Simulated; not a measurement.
All-electron atom: the radon ion Rn2+ in [Hg] 6p4.

All-electron calculation, non-relativistic Kohn-Sham, TPSS, spin-polarised, spherical densities, point nucleus; open shells are filled with parallel spins first (spin-orbit coupling, left out, can overturn this in heavy ions); meta-GGA in the generalised Kohn-Sham scheme; relativity is left out, which matters for an element this heavy. Program: a radial shooting solver on a logarithmic mesh with Libxc functionals.

Energy parts (Ry):
| part | energy |
|---|---|
| total | -43738.0525 |
| kinetic | 43728.5762 |
| electron-nucleus | -103827.6218 |
| Hartree | 17141.3648 |
| exchange-correlation | -780.3716 |

Orbitals (lengths in bohr, moments of r in powers of bohr; r(90%) holds 90 % of the orbital's charge):
| orbital | occ. | eigenvalue (Ry) | r(90%) | <r^4> |
|---|---|---|---|---|
| 1s up | 1 | -6418.698 | 0.0312 | 4.301e-07 |
| 1s down | 1 | -6418.695 | 0.0312 | 4.301e-07 |
| 2s up | 1 | -1095.619 | 0.113 | 0.00006816 |
| 2s down | 1 | -1095.618 | 0.113 | 0.00006816 |
| 2p up | 3 | -1056.900 | 0.100 | 0.00004247 |
| 2p down | 3 | -1056.898 | 0.100 | 0.00004247 |
| 3s up | 1 | -268.5112 | 0.269 | 0.002245 |
| 3s down | 1 | -268.5095 | 0.269 | 0.002245 |
| 3p up | 3 | -249.9254 | 0.261 | 0.001965 |
| 3p down | 3 | -249.9230 | 0.261 | 0.001965 |
| 3d up | 5 | -215.3467 | 0.235 | 0.001278 |
| 3d down | 5 | -215.3443 | 0.235 | 0.001278 |
| 4s up | 1 | -64.18285 | 0.570 | 0.04614 |
| 4s down | 1 | -64.18004 | 0.570 | 0.04613 |
| 4p up | 3 | -55.83611 | 0.578 | 0.04849 |
| 4p down | 3 | -55.83277 | 0.578 | 0.04848 |
| 4d up | 5 | -40.40305 | 0.594 | 0.05332 |
| 4d down | 5 | -40.39909 | 0.594 | 0.05330 |
| 4f up | 7 | -19.31746 | 0.624 | 0.06519 |
| 4f down | 7 | -19.31277 | 0.624 | 0.06515 |
| 5s up | 1 | -13.28816 | 1.22 | 0.9663 |
| 5s down | 1 | -13.27735 | 1.22 | 0.9654 |
| 5p up | 3 | -10.30029 | 1.30 | 1.248 |
| 5p down | 3 | -10.28942 | 1.30 | 1.243 |
| 5d up | 5 | -5.26237 | 1.56 | 2.586 |
| 5d down | 5 | -5.24462 | 1.55 | 2.528 |
| 6s up | 1 | -2.60340 | 2.88 | 29.97 |
| 6s down | 1 | -2.48655 | 2.88 | 30.06 |
| 6p up | 3 | -1.87017 | 3.29 | 51.04 |
| 6p down | 1 | -1.75244 | 3.34 | 53.61 |

The highest occupied level is 6p down at -23.843 eV. The electron density at the nucleus is 4.581e+05 e/bohr^3. The density falls to 0.001 e/bohr^3 at r = 4.09 bohr. For comparison, the ionisation energy in NIST's Atomic Spectra Database is 29 eV (semi-empirical). In exact Kohn-Sham theory the highest level is minus the ionisation energy, but local and semilocal functionals leave it too shallow, through self-interaction and a potential that decays too fast; potentials with the right tail come closer. Summed over all electrons, <r^2> = 59.41 bohr^2, which gives a Langevin (diamagnetic) susceptibility term of -47.1 x 10^-6 cm^3/mol. The spin density at the nucleus is -0.924 e/bohr^3 (1s -0.057, 2s 0.034, 3s 0.057, 4s 0.059, 5s 0.260, 6s -1.277).

Time and hardware: the calculation behind this took 0.34 s on one thread (processor not recorded).
